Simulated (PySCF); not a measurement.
**Vertical excitation energies**

Compound: C₆H₄F₄.
Atom-mapped SMILES: `[F:1][C:2]1=[CH:3][CH2:4][C@@H:5]1[C:6]([F:7])=[C:8]([F:9])[F:10]` (hydrogens: H11 on C3; H12, H13 on C4; H14 on C5)

Computed, not measured: TDDFT CAM-B3LYP/def2-SVPD, vertical, gas phase, core orbitals frozen in the response in PySCF. The structure is a single PBE0-D3(BJ)/def2-SVP conformer in the gas phase; no vibrational or solvent corrections. Torsions of this conformer, `[F:1][C:2]1=[CH:3][CH2:4][C@@H:5]1[C:6]([F:7])=[C:8]([F:9])[F:10]`: C4–C5–C6–F7 -51°.

Task: What does the calculation give for the low-lying excited states?

Result: 

```csv
state,λ (nm),E (eV),f,"main configurations (H = HOMO, L = LUMO)"
S1,190.9,6.49,0.0080,H→L (78%)
S2,176.5,7.02,0.142,"H-1→L (58%), H→L+3 (8%)"
S3,174.2,7.12,0.098,"H→L+1 (56%), H→L+2 (9%), H-1→L (8%)"
S4,171.2,7.24,0.0090,"H→L+2 (31%), H-1→L+1 (30%)"
S5,168.8,7.35,0.081,"H-1→L+2 (30%), H→L+3 (20%), H→L+2 (12%)"
S6,167.6,7.40,0.037,"H-1→L+1 (41%), H-1→L+2 (12%), H→L+1 (12%)"
```

The lowest singlet comes at 191 nm (626 kJ/mol) in the vacuum ultraviolet; it is weak; its leading configuration is HOMO→LUMO (78%). The strongest level in the table is S2 at 7.02 eV (177 nm, f = 0.142). Löwdin shares by element: HOMO carbon 45% or more, fluorine 16% or more (atoms not listed hold the other 39%); LUMO carbon 52% or more (atoms not listed hold the other 48%). Orbital energies (eV): HOMO-3 -12.25, HOMO-2 -11.74, HOMO-1 -8.99, HOMO -8.75, LUMO 0.92, LUMO+1 1.18, LUMO+2 1.46. The oscillator strengths of these states sum to 0.375; summed over the whole spectrum of an exact calculation they would give the number of electrons, 76 (Thomas–Reiche–Kuhn). The listed states span 0.91 eV, and the widest gap between neighbours is 0.53 eV (S1 to S2). The window holds the lowest 6 singlets.

Time: 64 s wall; peak memory 1.2 GiB. Hardware: one thread of an Arm Neoverse V2, shared host.
